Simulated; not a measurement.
Consider the hydrogenolysis of a C–S bond: `O=[C](S)[AlH][OH]` + H₂ → `O=[CH][AlH][OH]` + H₂S.

Gas-phase electronic energies from the program, PBE0-D4/def2-TZVP geometries. CBS: MP2 limit from def2 TZ/QZ plus the TZ coupled-cluster correction, frozen cores. This one scheme is used for every species. Functionals use def2-TZVPP. HSE06 is defined as in plane-wave codes. Each species was taken in one conformer, which may not be the lowest.

`O=[C](S)[AlH][OH]`:

Z-matrix (Å, degrees):
```
C
S 1 1.811
Al 1 2.013 2 120.5
O 1 1.203 2 119.0 3 -178.7
H 2 1.343 1 95.4 3 -2.2
O 3 1.688 1 119.5 2 -28.2
H 3 1.569 1 121.1 2 152.5
H 6 0.955 3 127.7 1 -8.2
```

H₂:

Cartesian coordinates in Å:
```
H -0.011 -0.354 0.116
H 0.011 0.354 -0.116
```

`O=[CH][AlH][OH]`:

Z-matrix (Å, degrees):
```
C
Al 1 2.014
O 1 1.212 2 117.6
H 1 1.119 2 124.2 3 180.0
O 2 1.693 1 115.7 3 -179.7
H 2 1.579 1 121.1 3 0.3
H 5 0.956 2 125.2 1 179.9
```

H₂S:

Z-matrix (Å, degrees):
```
S
H 1 1.341
H 1 1.341 2 92.3
```

CCSD(T)/CBS gives -0.1 kJ/mol.

(1) Another level gave +15.2 kJ/mol. Which?
A. HSE06-D4/def2-TZVPP
B. BLYP-D4/def2-TZVPP
C. r2SCANh-D4/def2-TZVPP
D. ωB97X-V/def2-TZVPP

(2) What do rigid-rotor, harmonic-oscillator terms from PBE0-D4/def2-TZVP frequencies (298.15 K, 1 bar) make of the CCSD(T)/CBS value? (Estimate.)

Largest T1 diagnostic among the species: 0.017.

## Answers

(1) C. r2SCANh-D4 15.2, ωB97X-V -3.9, HSE06-D4 8.2, BLYP-D4 20.5 kJ/mol.

(2) The calculation gave: ΔZPE = +11.8 kJ/mol, ΔH = +9.2 kJ/mol, ΔS = 37 J/(mol·K), ΔG = -1.8 kJ/mol. Modes under 50 cm⁻¹ make the entropy rough.

Leaving LDA and LC-ωPBE aside and taking each functional with its dispersion term where it has one, the values, not all of them listed here, spread over 34.6 kJ/mol, from BHLYP-D4 to revPBE-D4. LDA lies +8.9 kJ/mol from PBE without D4. From PBE to PBE0 (25 % exact exchange), in def2-TZVPP and without D4, ΔE moves by −14.2 kJ/mol. In def2-TZVPP, CCSD(T) changes the Hartree–Fock value by +33.4 kJ/mol (the triples alone add +11.0 kJ/mol) and MP2 changes it by +42.9 kJ/mol.

CCSD(T)/CBS has its own doubt, a few kJ/mol and more with outer-core shells, so smaller differences from it don't rank the levels.

Wall times of runs on species here (2 to 8 atoms): revPBE-D4/def2-TZVPP single point (4 runs), 0.1 to 3 s each; PBE-D4/def2-TZVPP single point (4 runs), 0.1 to 3.6 s each; r2SCANh-D4/def2-TZVPP single point (4 runs), 0.2 to 7.5 s each; BHLYP-D4/def2-TZVPP single point (4 runs), 0.1 to 75 s each; PBE0-D4/def2-TZVP relaxation (4 runs), 0.15 to 48 s each; PBE0-D4/def2-TZVP vibrational analysis (4 runs), 0.15 s to 2.7 min each. They ran on 2 threads of Arm Neoverse V1 (where recorded). Some hosts were shared with other jobs. The program was a development build.
